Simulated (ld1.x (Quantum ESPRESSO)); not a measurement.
Pseudopotential generation for Ti: ultrasoft, Wu–Cohen, scalar-relativistic.

| Property | Result |
| --- | --- |
| Element | Ti |
| Generator | ld1.x (Quantum ESPRESSO) 7.5 |
| Type | ultrasoft |
| Functional | Wu–Cohen |
| Relativity | scalar-relativistic |
| Frozen core | [Ne] 3s2 |
| Valence charge | 10 |
| Reference configuration | 3p6 3d2 4s2 4p0 |
| Partial waves | 4s (bound): rcut 2.80, rcutus 3.55 bohr; 4s channel at 0.55 Ry: rcut 2.80, rcutus 3.55 bohr; 3p (bound): rcut 1.70, rcutus 2.25 bohr; 4p (bound, empty): rcut 1.70, rcutus 2.25 bohr; 3d (bound): rcut 1.00, rcutus 1.40 bohr; 3d channel at 0.6 Ry: rcut 1.00, rcutus 1.40 bohr |
| Local potential | all-electron potential smoothed inside 2.15 bohr (lloc = -1) |
| Core correction | Bessel-smoothed model core, default radius (core density twice the valence density) |
| Augmentation charge | PSQ, radius 1.10 bohr |

All-electron outer shells of the reference configuration (Wu–Cohen, scalar-relativistic, ld1.x):

```csv
shell,level (eV),outermost node (bohr),outermost maximum (bohr)
2p,-444.27,–,0.22
3s,-62.47,0.40,0.87
3p,-38.80,0.37,0.90
4s,-4.49,1.24,2.92
3d,-4.28,–,0.98
4p,-1.44,1.39,3.80
```

Question: Does this generation succeed?

Answer: No. ld1.x (Quantum ESPRESSO) 7.5 stopped with "chargeps: negative rho": the spherical valence density built from the smooth waves and the augmentation charge turned negative at some radius.

Cost: the calculation behind this lasted 0.1 s of wall time on one thread (processor not recorded).
